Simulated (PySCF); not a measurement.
Compound: Mo(AsH3)(CO)5, C₅H₃AsMoO₅ (singlet state).
Cartesian coordinates in Å at the PBE0-D3(BJ)/def2-SVP level; atoms count from 1:
```
atom  x, y, z in Å
Mo1    0.004   -0.006   -0.490
As2   -0.014   -0.011    2.103
H3     1.252    0.277    2.881
H4    -0.412   -1.258    2.862
H5    -0.909    0.950    2.855
C6     0.012   -0.001   -2.484
O7     0.016    0.001   -3.632
C8     2.048   -0.010   -0.491
O9     3.192   -0.011   -0.504
C10   -2.039    0.005   -0.505
O11   -3.183    0.013   -0.530
C12    0.012    2.037   -0.489
O13    0.016    3.182   -0.504
C14   -0.009   -2.049   -0.505
O15   -0.019   -3.193   -0.525
```

Mayer bond orders were computed from the PBE0/pcSseg-1 (def2-TZVP on Mo) density (PySCF). Geometry: PBE0-D3(BJ)/def2-SVP; no solvent, vibrations or thermal averaging. Atoms past krypton carry effective core potentials; spin–orbit coupling is left out. The calculation is non-relativistic apart from the core potentials, for arsenic too.

Problem. Rank these bonds by Mayer order, highest first.
A. Mo1–As2
B. C6–O7
C. Mo1–C14
D. Mo1–C6

Solution. B (2.20), D (1.05), C (0.91), A (0.69).

Problem. Set the orders of all bonds between heavy atoms beside their lengths and the difference of the ESP-fitted charges at their ends.

Solution. 
| bond | Mayer order | length (Å) | q(first) − q(second) (e) |
| --- | --- | --- | --- |
| C8–O9 | 2.230 | 1.144 | +0.490 |
| C14–O15 | 2.230 | 1.144 | +0.494 |
| C10–O11 | 2.226 | 1.144 | +0.499 |
| C12–O13 | 2.226 | 1.145 | +0.480 |
| C6–O7 | 2.201 | 1.147 | +0.418 |
| Mo1–C6 | 1.046 | 1.995 | -0.590 |
| Mo1–C10 | 0.915 | 2.043 | -0.661 |
| Mo1–C12 | 0.915 | 2.043 | -0.649 |
| Mo1–C8 | 0.913 | 2.043 | -0.656 |
| Mo1–C14 | 0.913 | 2.043 | -0.658 |
| Mo1–As2 | 0.694 | 2.593 | -0.472 |

Mayer orders depend on the basis set.

The run behind these numbers computed NMR shieldings as well. Time: 4.8 min of wall time (grids of density and orbitals included); peak memory 1.5 GiB. Hardware: one thread, Intel Xeon at 2.50 GHz (x86_64) (shared host).
